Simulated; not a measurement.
Molecule: CH₃Br₃GeO, charge 0, multiplicity 1. 
Geometry from a B3LYP-D3(BJ)/def2-TZVP optimisation:
```
O
C 1 1.4299
H 2 1.0889 1 106.52
H 2 1.0927 3 109.13 1 120.25
H 2 1.0927 3 109.13 4 119.50
Ge 1 1.7583 2 120.13 3 -180.00
Br 6 2.2874 1 105.99 2 -180.00
Br 6 2.3103 1 110.03 2 59.82
Br 6 2.3103 1 110.03 2 -59.82
```
Charge 0, spin multiplicity 1.

Quantity: vertical electron affinity (to the doublet state of charge -1; a negative value means that the extra electron is unbound and the number depends on the basis; each state is the SCF solution reached for its spin), in eV. Valence correlation only, unless marked. UHF or UKS for open shells. Spin-orbit coupling is left out. The frozen core is the preceding noble-gas configuration, with the filled d and f shells of earlier blocks. No relativistic terms. Anions need diffuse functions: aug- sets have them; def2-D sets add few. CBS(X,Y): correlation extrapolated as X^-3; Hartree-Fock from the larger set.

```
level                                program  vertical electron affinity (eV)
-----------------------------------  -------  -------------------------------
HF/aug-cc-pVDZ                       unnamed                            -0.10
HF/aug-cc-pVTZ                       unnamed                            -0.25
HF/aug-cc-pVQZ                       unnamed                            -0.26
SVWN5/def2-TZVPD                     unnamed                             1.27
PBE/def2-TZVPD                       unnamed                             1.04
r2SCAN/def2-TZVPD                    unnamed                             0.94
B3LYP/def2-TZVPD                     unnamed                             1.04
PBE0/def2-TZVPD                      unnamed                             0.92
BHLYP/def2-TZVPD                     unnamed                             0.75
CAM-B3LYP/def2-TZVPD                 unnamed                             0.95
wB97M-V/def2-TZVPD                   unnamed                             0.79
wB97X-V/def2-TZVPD                   unnamed                             0.70
wB97X/def2-TZVPD                     unnamed                             0.72
B2PLYP/def2-TZVPD                    unnamed                             0.77
MP2/aug-cc-pVDZ                      unnamed                             0.49
RI-MP2/CBS(aug-cc-pVTZ,aug-cc-pVQZ)  unnamed                             0.61
SCS-MP2/aug-cc-pVDZ                  unnamed                             0.35
CCSD/aug-cc-pVDZ                     unnamed                             0.44
CCSD(T)/aug-cc-pVDZ                  unnamed                             0.48
```
